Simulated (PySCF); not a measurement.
Isomers of C7H11PS.

All values: PBE0/pcSseg-1 (PySCF) at GFN2-xTB geometries, gas phase, one conformer each.

**Question.** Rank by dipole moment, lowest first.
A. `[CH3:1][CH2:2][P@@:3]1(=[S:4])[CH:5]=[CH:6][C:7]([CH3:8])=[CH:9]1` with C1–C2–P3–S4 -178°
B. `[CH2:1]=[CH:2][C:3]1=[CH:4][P@:5]1(=[S:6])[CH2:7][CH2:8][CH3:9]` with C1–C2–C3–C4 -169°, C4–P5–C7–C8 -162°, P5–C7–C8–C9 61°
C. `c1(C(C)(C)C)sccp1`
D. `[CH:1]#[C:2][CH2:3][P:4]1[CH2:5][CH2:6][S:7][CH2:8][CH2:9]1` with C2–C3–P4–C5 -75°, C3–P4–C5–C6 -163°, P4–C5–C6–S7 72°, C5–C6–S7–C8 -62°, C6–S7–C8–C9 63°
E. `[CH3:1][c:2]1[cH:3][p:4][c:5]([CH:6]([CH3:7])[CH3:8])[s:9]1` with P4–C5–C6–C7 118°
F. `[CH3:1][c:2]1[s:3][cH:4][p:5][c:6]1[CH:7]([CH3:8])[CH3:9]` with P5–C6–C7–C8 81°

**Answer.** D (0.77 D), C (1.06 D), E (1.47 D), F (1.88 D), B (4.53 D), A (5.33 D).

**Question.** Rank by LUMO energy, highest first.
A. `[CH3:1][CH2:2][P@@:3]1(=[S:4])[CH:5]=[CH:6][C:7]([CH3:8])=[CH:9]1` with C1–C2–P3–S4 -178°
B. `[CH:1]#[C:2][CH2:3][P:4]1[CH2:5][CH2:6][S:7][CH2:8][CH2:9]1` with C2–C3–P4–C5 -75°, C3–P4–C5–C6 -163°, P4–C5–C6–S7 72°, C5–C6–S7–C8 -62°, C6–S7–C8–C9 63°
C. `[CH3:1][CH2:2][P:3]([CH3:4])[c:5]1[cH:6][cH:7][s:8][cH:9]1` with C1–C2–P3–C4 -172°, C2–P3–C5–C6 112°
D. `[CH2:1]=[CH:2][C:3]1=[CH:4][P@:5]1(=[S:6])[CH2:7][CH2:8][CH3:9]` with C1–C2–C3–C4 -169°, C4–P5–C7–C8 -162°, P5–C7–C8–C9 61°
E. `[CH2:1]=[CH:2][C:3]1=[C:4]([CH3:5])[P:6]1[CH2:7][S:8][CH3:9]` with C1–C2–C3–C4 175°, C4–P6–C7–S8 39°, P6–C7–S8–C9 64°

**Answer.** B (0.56 eV), C (-0.69 eV), E (-1.12 eV), D (-1.72 eV), A (-1.99 eV).

**Question.** Rank by the highest Hirshfeld charge on any atom, lowest value first.
A. `[CH:1]#[C:2][CH2:3][P:4]1[CH2:5][CH2:6][S:7][CH2:8][CH2:9]1` with C2–C3–P4–C5 -75°, C3–P4–C5–C6 -163°, P4–C5–C6–S7 72°, C5–C6–S7–C8 -62°, C6–S7–C8–C9 63°
B. `[CH2:1]=[CH:2][C:3]1=[C:4]([CH3:5])[P:6]1[CH2:7][S:8][CH3:9]` with C1–C2–C3–C4 175°, C4–P6–C7–S8 39°, P6–C7–S8–C9 64°
C. `[CH3:1][CH2:2][P@@:3]1(=[S:4])[CH:5]=[CH:6][C:7]([CH3:8])=[CH:9]1` with C1–C2–P3–S4 -178°
D. `[CH3:1][c:2]1[s:3][cH:4][p:5][c:6]1[CH:7]([CH3:8])[CH3:9]` with P5–C6–C7–C8 81°
E. `[S:1]=[P@:2]1([CH:3]2[CH2:4][CH2:5]2)[CH:6]=[CH:7][CH2:8][CH2:9]1` with S1–P2–C3–C4 -26°, P2–C3–C4–C5 106°, S1–P2–C6–C7 -128°, C6–C7–C8–C9 14°, C7–C8–C9–P2 -17°
F. `CC(C)(C)c1pccs1`

**Answer.** B (+0.078 e), D (+0.109 e), F (+0.133 e), A (+0.161 e), C (+0.332 e), E (+0.344 e).

All values together:

| SMILES | μ (D) | HOMO (eV) | LUMO (eV) | lowest IAO charge (e) | highest IAO charge (e) | lowest Hirshfeld charge (e) | highest Hirshfeld charge (e) |
| --- | --- | --- | --- | --- | --- | --- | --- |
| C#CC[P@](=S)(C=C)CC | 3.94 | -6.56 | -0.80 | -0.616 (S) | +1.086 (P) | -0.304 (S) | +0.355 (P) |
| Cc1csc(C(C)C)p1 | 0.77 | -6.63 | -1.12 | -0.418 (C) | +0.344 (S) | -0.122 (C) | +0.122 (S) |
| Cc1cpc(C(C)C)s1 | 1.47 | -6.44 | -1.11 | -0.426 (C) | +0.319 (S) | -0.141 (C) | +0.123 (S) |
| C=CC1=C[P@]1(=S)CCC | 4.53 | -6.34 | -1.72 | -0.580 (S) | +1.001 (P) | -0.309 (S) | +0.300 (P) |
| S=[P@]1(C2CC2)C=CCC1 | 4.99 | -6.38 | -0.57 | -0.614 (S) | +1.084 (P) | -0.314 (S) | +0.344 (P) |
| Cc1scpc1C(C)C | 1.88 | -6.67 | -1.14 | -0.571 (C) | +0.359 (S) | -0.150 (C) | +0.109 (S) |
| CC(C)(C)c1cpcs1 | 2.07 | -6.70 | -1.22 | -0.572 (C) | +0.355 (S) | -0.147 (C) | +0.136 (S) |
| C#CCP1CCSCC1 | 0.77 | -6.46 | 0.56 | -0.450 (C) | +0.500 (P) | -0.125 (C) | +0.161 (P) |
| CC[P@@]1(=S)C=CC(C)=C1 | 5.33 | -6.24 | -1.99 | -0.597 (S) | +1.089 (P) | -0.341 (S) | +0.332 (P) |
| CCP(C)c1ccsc1 | 0.94 | -6.62 | -0.69 | -0.607 (C) | +0.498 (P) | -0.167 (C) | +0.156 (P) |
| CC(C)(C)c1pccs1 | 1.06 | -6.71 | -1.17 | -0.416 (C) | +0.351 (S) | -0.132 (C) | +0.133 (S) |
| C=CC1=C(C)P1CSC | 0.82 | -5.91 | -1.12 | -0.547 (C) | +0.363 (P) | -0.138 (C) | +0.078 (P) |

Conformers: `[CH:1]#[C:2][CH2:3][P@:4](=[S:5])([CH:6]=[CH2:7])[CH2:8][CH3:9]` with C2–C3–P4–S5 179°, C3–P4–C6–C7 128°, C3–P4–C8–C9 177°; `[CH3:1][c:2]1[cH:3][s:4][c:5]([CH:6]([CH3:7])[CH3:8])[p:9]1` with S4–C5–C6–C7 62°; `[CH3:1][c:2]1[cH:3][p:4][c:5]([CH:6]([CH3:7])[CH3:8])[s:9]1` with P4–C5–C6–C7 118°; `[CH2:1]=[CH:2][C:3]1=[CH:4][P@:5]1(=[S:6])[CH2:7][CH2:8][CH3:9]` with C1–C2–C3–C4 -169°, C4–P5–C7–C8 -162°, P5–C7–C8–C9 61°; `[S:1]=[P@:2]1([CH:3]2[CH2:4][CH2:5]2)[CH:6]=[CH:7][CH2:8][CH2:9]1` with S1–P2–C3–C4 -26°, P2–C3–C4–C5 106°, S1–P2–C6–C7 -128°, C6–C7–C8–C9 14°, C7–C8–C9–P2 -17°; `[CH3:1][c:2]1[s:3][cH:4][p:5][c:6]1[CH:7]([CH3:8])[CH3:9]` with P5–C6–C7–C8 81°; `[CH:1]#[C:2][CH2:3][P:4]1[CH2:5][CH2:6][S:7][CH2:8][CH2:9]1` with C2–C3–P4–C5 -75°, C3–P4–C5–C6 -163°, P4–C5–C6–S7 72°, C5–C6–S7–C8 -62°, C6–S7–C8–C9 63°; `[CH3:1][CH2:2][P@@:3]1(=[S:4])[CH:5]=[CH:6][C:7]([CH3:8])=[CH:9]1` with C1–C2–P3–S4 -178°; `[CH3:1][CH2:2][P:3]([CH3:4])[c:5]1[cH:6][cH:7][s:8][cH:9]1` with C1–C2–P3–C4 -172°, C2–P3–C5–C6 112°; `[CH2:1]=[CH:2][C:3]1=[C:4]([CH3:5])[P:6]1[CH2:7][S:8][CH3:9]` with C1–C2–C3–C4 175°, C4–P6–C7–S8 39°, P6–C7–S8–C9 64°.

Timing: 12 timed runs behind this (PBE0/pcSseg-1 NMR shielding; inputs of 20 atoms) took 37 s to 2.7 min of wall time each (median 2.1 min), on one thread of Arm Neoverse V1 or Arm Neoverse V2 (where recorded). Some hosts were shared with other jobs, which can slow a run.
